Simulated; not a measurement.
Vertical singlet–triplet gap (eV) of eight silicon and germanium compounds: PBE beside PBE0, computed with an electronic-structure code for isolated molecules in the bases named; differences from unrounded values. The eight are the first of their class met in an unordered collection, after screening for sound electronic states; none was chosen by its value. Functionals give these values as differences of separate SCF runs (ΔSCF), EOM-CCSD as a root; each molecule has one DFT geometry for both levels.

```csv
molecule,basis,PBE0,PBE,difference
"CH₁₀N₂Si₃, SMILES C[Si@H]1N[Si@@H](N)[SiH2]1",def2-SVPD,4.68,4.36,-0.33
"C3H5ClSi, SMILES C=C=C[SiH2]Cl",def2-SVPD,4.45,4.52,0.08
"H₈N₂Si₂, SMILES [SiH2]([SiH2]N)N",def2-SVPD,5.32,4.77,-0.55
"C2H12OSi3, SMILES C(C[SiH3])[Si@H]([SiH3])O",def2-SVPD,5.84,5.40,-0.44
"FGeH5N2O, SMILES [NH2][Ge]([NH2])([OH])[F]",def2-SVPD,6.21,5.53,-0.69
"fluoro(fluorosilyloxy)silane (F2H4OSi2), SMILES F[SiH2]O[SiH2]F",def2-SVPD,7.67,6.98,-0.69
"CH6ClNOSi2, SMILES C1[Si@@](Cl)([SiH2]N1)O",def2-SVPD,4.91,4.64,-0.27
"CH11NOSi3, SMILES [SiH2](C[SiH2]O)N[SiH3]",def2-SVPD,5.86,5.38,-0.49
```

PBE lies below PBE0 in 7 and above it in 1 of the eight; the mean signed difference is -0.42 and the largest -0.69 eV.
